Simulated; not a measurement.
Reactions of `ClC[CH2][InH2]`.

Calculated with an electronic-structure code (gas phase, PBE0-D4/def2-TZVP geometries, no zero-point term in ΔE). CCSD(T)/CBS is the MP2 limit (def2-TZVPP, def2-QZVPP) plus CCSD(T) − MP2 in def2-TZVPP, frozen cores. This one scheme is used for every species, atoms too. For atomizations the MP2-based limit and the directly extrapolated one differ by several kJ/mol either way, and by 10 to 25 for some Ge, Se and Sn compounds, so smaller differences from it don't rank the levels. Functionals use def2-TZVPP. No spin–orbit coupling; open shells (•) take unrestricted orbitals. Spin–orbit coupling would lower the free atoms: a little for C, Cl; strongly for In. Elements past krypton have def2 core potentials. For In outer-core shells are correlated without core-valence functions, so the limit isn't a true one: a few kJ/mol of doubt a bond, and 10 to 20 or more in all where bonds break to atoms. Each species was taken in one conformer, which may not be the lowest. Close contacts that the SMILES don't draw, and that count in the energies: In···Cl 2.94 Å in `ClC[CH2][InH2]`; In···O 2.48 Å in `OC[CH2][InH2]`; S···B 2.08 Å in `B[SiH](F)S`; S···B 2.09 Å in `B[SiH](F)[S][InH2]`.

```json
{"reaction": "`ClC[CH2][InH2]` + H₂ → `[InH3]` + `CCCl`", "CCSD(T)/CBS(def2) (eV)": "-0.22"}
{"reaction": "`ClC[CH2][InH2]` + NH₃ → `[NH2][InH2]` + `CCCl`", "CCSD(T)/CBS(def2) (eV)": "?"}
{"reaction": "`ClC[CH2][InH2]` + H–F → `FCCCl` + `[InH3]`", "CCSD(T)/CBS(def2) (eV)": "?"}
{"reaction": "`ClC[CH2][InH2]` + H₂O → `OC[CH2][InH2]` + HCl", "CCSD(T)/CBS(def2) (eV)": "0.22"}
{"reaction": "`ClC[CH2][InH2]` → 2 C• + Cl• + 6 H• + In•", "CCSD(T)/CBS(def2) (eV)": "32.65"}
{"reaction": "`ClC[CH2][InH2]` + `B[SiH](F)S` → `B[SiH](F)[S][InH2]` + `CCCl`", "CCSD(T)/CBS(def2) (eV)": "-1.60"}
{"reaction": "`ClC[CH2][InH2]` + H–F → `F[CH2][InH2]` + `CCl`", "CCSD(T)/CBS(def2) (eV)": "1.04"}
{"reaction": "`ClC[CH2][InH2]` + `C=C` → `C=[CH][InH2]` + `CCCl`", "CCSD(T)/CBS(def2) (eV)": "0.07"}
{"reaction": "`ClC[CH2][InH2]` + `O[SiH3]` → `[SiH3]OCCCl` + `[InH3]`", "CCSD(T)/CBS(def2) (eV)": "?"}
{"reaction": "`ClC[CH2][InH2]` + `C=N` → `C=[N][InH2]` + `CCCl`", "CCSD(T)/CBS(def2) (eV)": "-0.04"}
```

Task: Fill in the missing values. (Estimate.)

Result: the program gave: `ClC[CH2][InH2]` + NH₃ → `[NH2][InH2]` + `CCCl`: -0.31 eV; `ClC[CH2][InH2]` + H–F → `FCCCl` + `[InH3]`: +0.93 eV; `ClC[CH2][InH2]` + `O[SiH3]` → `[SiH3]OCCCl` + `[InH3]`: +0.88 eV.

Largest T1 diagnostic: 0.016, for `[NH2][InH2]`.

Wall times of runs on species here (2 to 12 atoms): PBE0-D4/def2-TZVPP single point (21 runs), 0.05 to 4.8 s each on 2 to 4 threads; CCSD(T)/def2-TZVPP single point (21 runs), 0.1 s to 3.3 min each on 2 to 4 threads, plus one NVIDIA H100 GPU for one of the runs; CCSD(T)/def2-QZVPP single point (10 runs), 0.15 to 33 s each on 2 threads, plus one NVIDIA H100 GPU for 2 of the runs; PBE0-D4/def2-TZVP relaxation (21 runs), 0.15 s to 1.7 min each on 2 to 4 threads; MP2/def2-QZVPP single point (11 runs), 4.3 to 37 s each on 2 to 4 threads; PBE0-D4/def2-TZVP vibrational analysis (19 runs), 0.15 s to 3.6 min each on 2 to 4 threads. They ran on various AMD EPYC, Arm Neoverse and Intel Xeon processors (where recorded). Some hosts and some GPUs were shared, so the times are rough. The program was a development build.
